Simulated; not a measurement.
Program: an electronic-structure code.

Input file:

```yaml
crystal:
  periodic: [false, false, false]
  atoms:
    - { symbol: "N", position_ang: [-1.097533, -0.316516, -1.097925] }
    - { symbol: C, position_ang: [-0.14015, -0.47792, -0.048631] }
    - { symbol: O, position_ang: [0.839082, -1.45677, -0.384388] }
    - { symbol: O, position_ang: [-0.777351, -0.945919, 1.126786] }
    - { symbol: Si, position_ang: [0.811753, 1.172027, 0.30955] }
    - { symbol: Cl, position_ang: [-0.462045, 2.521243, 1.285987] }
    - { symbol: H, position_ang: [-0.656447, 0.042814, -1.953551] }
    - { symbol: H, position_ang: [-1.502841, -1.239577, -1.319077] }
    - { symbol: H, position_ang: [1.234965, -1.760667, 0.457472] }
    - { symbol: H, position_ang: [-1.44435, -0.270478, 1.364895] }
    - { symbol: H, position_ang: [1.946464, 0.862099, 1.241451] }
    - { symbol: H, position_ang: [1.325554, 1.814563, -0.948568] }
basis:
  gaussian: { orbitals: def2-SVP }
hamiltonian:
  xc: pbe
neb:
  order_check: false
  images: 4
  f_tol: 0.05
  max_iterations: 8
  initial_path: idpp
  climbing: false
  final_atoms:
    - { symbol: "N", position_ang: [-0.73151616, -0.50251466, -1.33870108] }
    - { symbol: C, position_ang: [-0.22102168, -0.45454739, 0.00398359] }
    - { symbol: O, position_ang: [0.65862493, -1.52280466, 0.2581901] }
    - { symbol: O, position_ang: [-1.30245005, -0.57544903, 0.91764902] }
    - { symbol: Si, position_ang: [0.6840633, 1.24745351, 0.26094532] }
    - { symbol: Cl, position_ang: [1.79060851, 1.04646472, 2.03165406] }
    - { symbol: H, position_ang: [0.04101358, -0.49480826, -2.01774214] }
    - { symbol: H, position_ang: [-1.23065982, -1.39847812, -1.46129384] }
    - { symbol: H, position_ang: [1.01266353, -1.39942392, 1.16410913] }
    - { symbol: H, position_ang: [-1.98288873, 0.06332772, 0.62676706] }
    - { symbol: H, position_ang: [1.64579501, 1.55705214, -0.8526127] }
```

Run as:

```bash
$ dft run input.yaml --threads 2 --pin off --max-ram 3072MiB --backend cpu --events-out ev --progress --plain --runs-dir out
```

Problem. What does the program answer?

Solution. The input was rejected before any iteration.

```
Error: invalid value for `neb.final_atoms`: lists 11 atoms but crystal.atoms has 12 — the final endpoint must contain the same atoms in the same order
```

Timing: the PBE/def2-SVP path search behind this (12 atoms in its input) lasted 0.03 s of wall time on 2 threads of Arm Neoverse V1. The host was shared, and the program was a development build.
